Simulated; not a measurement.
Reaction (ligand exchange at a B–O bond): `FB(Cl)OC(F)(F)F` + H₂Se → `FB(Cl)[SeH]` + `OC(F)(F)F`

Isolated molecules relaxed with PBE0-D4/def2-TZVP; ΔE leaves out vibrations. CBS: MP2 limit from def2 TZ/QZ plus the TZ coupled-cluster correction, frozen cores. DFT in def2-TZVPP. HSE06 is defined as in plane-wave codes. For Se outer-core shells are correlated without core-valence functions, which leaves a few kJ/mol of doubt a bond. Scalar relativity is left out up to krypton. Each species was taken in one conformer, which may not be the lowest.

CCSD(T)/CBS gives +0.44 eV.

Task: Another level gave +0.34 eV. Which?
A. PBE/def2-TZVPP
B. SCS-MP2/def2-TZVPP
C. CAM-B3LYP/def2-TZVPP
D. HSE06-D4/def2-TZVPP

Result: A. PBE 0.34, SCS-MP2/def2-TZVPP 0.46, HSE06-D4 0.39, CAM-B3LYP 0.55 eV.

Largest T1 diagnostic among the species: 0.012.

Leaving LDA and LC-ωPBE aside and taking each functional with its dispersion term where it has one, the values, not all of them listed here, spread over 0.21 eV, from PBE-D4 to CAM-B3LYP-D4. LDA lies +0.09 eV from PBE without D4. In def2-TZVPP, CCSD(T) changes the Hartree–Fock value by −0.18 eV (the triples alone add −0.03 eV) and MP2 changes it by −0.25 eV. From BLYP to BHLYP (50 % exact exchange), in def2-TZVPP and without D4, ΔE moves by +0.12 eV.

CCSD(T)/CBS has its own doubt, a few kJ/mol and more with outer-core shells, so smaller differences from it don't rank the levels.

Wall-clock times of runs on species here (3 to 8 atoms): PBE-D4/def2-TZVPP single point (4 runs), 0.8 to 3.6 s each on 2 threads; PBE0-D4/def2-TZVP vibrational analysis (4 runs), 4.5 s to 1.8 min each on 2 threads, plus one NVIDIA H100 GPU for one of the runs. The processor was AMD EPYC 7R13 (where recorded). Some hosts and some GPUs were shared, and the program was a development build.
